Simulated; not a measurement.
Ideal-gas functions of `FB1C[Te]1` at 298.15 K and 1 bar, from a frequency run at PBE0-D4/def2-TZVP.

Molar mass 171.44 g/mol, point group Cs (symmetry number 1), electronic degeneracy 1, moments of inertia 46.273, 213.793, 256.726 u Å². Harmonic wavenumbers (cm⁻¹, unscaled): 272, 320, 423, 554, 748, 841, 860, 957, 1400, 1513, 3131, 3212.

Use S(trans) = R[1.5 ln M + 2.5 ln T − 1.1517]; rotational temperatures θ = 24.2544 K / I; S(rot) = R[ln(√π/σ · √(T³/θAθBθC)) + 1.5]; for each mode x = 1.438777 ν̃/T, S = R[x/(eˣ − 1) − ln(1 − e⁻ˣ)] and H = RT x/(eˣ − 1); 1 cm⁻¹ = 0.0119627 kJ/mol; R = 8.31446 J/(mol·K).

**Question.** By hand: the entropy, in J/(mol·K).

**Answer.** Translation 173.0. Rotation: θ = 0.5242, 0.1134, 0.0945 K, giving 109.8. Vibration, mode by mode: 6.63, 5.48, 3.69, 2.24, 1.06, 0.74, 0.68, 0.47, 0.08, 0.05, 0.00, 0.00, in all 21.1. Electronic 0.0. Sum 303.9 J/(mol·K).

**Question.** By hand: H − E and G − E in kJ/mol, counted from the electronic energy.

**Answer.** Zero-point energy ½ × 14231 × 0.0119627 = 85.1; thermal vibration 4.2; translation, rotation and pV give 4 RT = 9.9. H − E = 99.2 kJ/mol, and G − E = 99.2 − 298.15 × 303.9/1000 = 8.6 kJ/mol.

Vibration gives 7 % of the entropy.

Wall times of runs on this molecule (6 atoms): PBE0-D4/def2-TZVP relaxation, 25 s; PBE0-D4/def2-TZVP vibrational analysis, 82 s. They ran on 2 threads of Arm Neoverse V1. The hosts were shared, so the times are rough. The program was a development build.
